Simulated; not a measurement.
Consider the substitution at a C–B bond: `CB(Cl)CF` + H–F → `FCF` + `CBCl`.

Computed with an electronic-structure code on PBE0-D4/def2-TZVP structures; ΔE is electronic, products minus reactants. CCSD(T)/CBS is the MP2 limit (def2-TZVPP, def2-QZVPP) plus CCSD(T) − MP2 in def2-TZVPP, frozen cores. This one scheme is used for every species. Functionals use def2-TZVPP. HSE06 is defined as in plane-wave codes. Each species was taken in one conformer, which may not be the lowest.

```csv
level,ΔE (kcal/mol),difference from CCSD(T)/CBS
revPBE-D4,13.0,-1.1
B97M-V,11.8,-2.3
r2SCAN0-D4,12.2,-1.9
HSE06-D4,12.6,-1.5
B2PLYP,11.0,-3.1
revPBE,10.2,-3.9
BLYP,8.8,-5.3
BHLYP,9.6,-4.5
CAM-B3LYP,9.9,-4.2
HF/def2-SVP,4.9,-9.2
MP2/def2-SVP,9.7,-4.4
HF/def2-TZVPP,6.5,-7.6
HF/def2-QZVPP,6.5,-7.6
MP2/def2-QZVPP,15.1,1.0
SCS-MP2/def2-QZVPP,12.9,-1.2
MP2/CBS(def2),15.8,1.7
CCSD(T)/CBS,14.1,0
```

Largest T1 diagnostic among the species: 0.011.

At CCSD(T), def2-SVP lies −5.9 kcal/mol from the extrapolated value and def2-TZVPP −1.7 kcal/mol. The D4 term adds +1.9 kcal/mol with B3LYP and +1.1 kcal/mol with PBE0; it sums over pairs of atoms, weighted by their polarisabilities, and B3LYP, whose exchange is more repulsive, gets the larger term.

B3LYP here is the variant with VWN-RPA as its local correlation; programs differ in this.

CCSD(T)/CBS has its own doubt, a few kJ/mol and more with outer-core shells, so smaller differences from it don't rank the levels.

Wall-clock times of runs on species here (2 to 10 atoms): CCSD(T)/def2-SVP single point (4 runs), 0.15 to 5.5 s each; r2SCAN0-D4/def2-TZVPP single point (4 runs), 0.45 to 3 s each; PBE0-D4/def2-TZVP relaxation (4 runs), 0.76 to 60 s each; PBE0-D4/def2-TZVP vibrational analysis (4 runs), 1.2 s to 1.8 min each. They ran on 2 to 4 threads of Intel Xeon Platinum 8488C (where recorded). Some hosts were shared, and the program was a development build.
